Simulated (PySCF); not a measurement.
# Identify the compound

The spectra below were simulated for a compound C₆H₅ClO₃.

¹H NMR (600 MHz, computed): δ 7.26 (d, 1H), 6.27 (d, 1H), 4.53 (s, 3H).

¹³C{¹H} NMR (computed): δ 161.4 (C), 148.8 (CH), 148.5 (C), 140.1 (C), 116.2 (CH), 61.4 (CH3).

Calculated, not measured (PySCF 2.14.0 with density-fitted response routines): structure optimised with GFN2-xTB, shielding tensors at PBE0/pcSseg-1 (GIAO). A single conformation, relativity neglected, fast rotation and ring inversion assumed for equivalent nuclei, isolated molecule.

Referencing at the same level of theory: TMS for ¹H and ¹³C.

Propose a structure and justify it.

Results:


Rings plus π bonds: 4 (1 ring in the answer). 6 carbon signals for 6 carbons: no two carbons are equivalent. Carbon types of the structure: 3 × C, 2 × CH, 1 × CH3, which accounts for all hydrogens. δC 161.4: ring carbonyl carbon. δC 148.8, 116.2: unsaturated ring CH. δC 148.5, 140.1: unsaturated ring carbon. δC 61.4: methyl carbon bonded to O; pulled downfield by the heteroatom. δH 7.26, 6.27: hydrogen on a unsaturated ring CH. δH 4.53: hydrogen on a methyl carbon bonded to O; its carbon carries O, an electronegative neighbour.

Structure: `COc1c(Cl)ccoc1=O`.

The shifts were computed for this structure.

Carbons that carry Cl, above all several Cl atoms, come out too deshielded, partly because spin–orbit coupling is missing. Shifts are as computed. Against solution values, carbons near 30 ppm lie about +3 ppm off and those near 130 ppm about +5 ppm; carbons on Cl a further +6 ppm. Of 1211 compounds with measured shifts, 218 miss one by over three times the rms of a fit or turn the order of signals round; such compounds aren't used in these exercises. No couplings were computed; multiplicities are counted from neighbouring protons, with m where these are inequivalent, close in shift, in a saturated or five-membered ring or joined by F or P, and br s for small geminal =CH2 splittings.

Run time: the PBE0/pcSseg-1 NMR shielding run behind this (15 atoms in its input) took 38 s (wall time) on one thread (processor not recorded).
